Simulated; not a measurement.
System: C$_{4}$H$_{10}$OSi, net charge 0, singlet state. 
Structure (B3LYP-D3(BJ)/def2-TZVP minimum search):
SMILES: C[SiH2]CC(C)=O
```xyz
16

C      2.3071    -0.4258     0.2189
Si     1.1119     0.3991    -0.9550
C     -0.4197     1.0303    -0.0218
C     -1.1798    -0.1115     0.5932
C     -2.3312    -0.6715    -0.2115
O     -0.8648    -0.5806     1.6661
H      3.1546    -0.8535    -0.3200
H      2.6923     0.2922     0.9453
H      1.8084    -1.2228     0.7724
H      1.7372     1.5614    -1.6330
H      0.6599    -0.5540    -2.0007
H     -1.0374     1.5997    -0.7191
H     -0.0628     1.6912     0.7703
H     -3.1368     0.0665    -0.2548
H     -2.7007    -1.5845     0.2492
H     -2.0220    -0.8672    -1.2408
```
Charge 0, spin multiplicity 1.

Property: vertical triplet-singlet gap (E(triplet) - E(singlet); each state is the SCF solution reached for its spin), in kcal/mol. Valence correlation only, unless marked. UHF or UKS for open shells. No spin-orbit coupling. Non-relativistic. 

| level | program | vertical triplet-singlet gap (kcal/mol) |
|---|---|---|
| HF/aug-cc-pV(T+d)Z | unnamed code | 74.1 |
| SVWN5/def2-TZVPD | unnamed code | 91.8 |
| PBE/def2-TZVPD | unnamed code | 88.6 |
| r2SCAN/def2-TZVPD | unnamed code | 86.5 |
| PBE0/def2-TZVPD | unnamed code | 88.4 |
| BHLYP/def2-TZVPD | unnamed code | 87.6 |
| CAM-B3LYP/def2-TZVPD | unnamed code | 90.9 |
| wB97M-V/def2-TZVPD | unnamed code | 94.5 |
| wB97X-V/def2-TZVPD | unnamed code | 93.4 |
| B2PLYP/def2-TZVPD | unnamed code | 95.2 |
| MP2/aug-cc-pV(D+d)Z | unnamed code | 107.7 |
| RI-MP2/aug-cc-pV(T+d)Z | unnamed code | 108.0 |
| SCS-MP2/aug-cc-pV(D+d)Z | unnamed code | 106.7 |
| CCSD(T)/aug-cc-pV(D+d)Z | unnamed code | 97.3 |
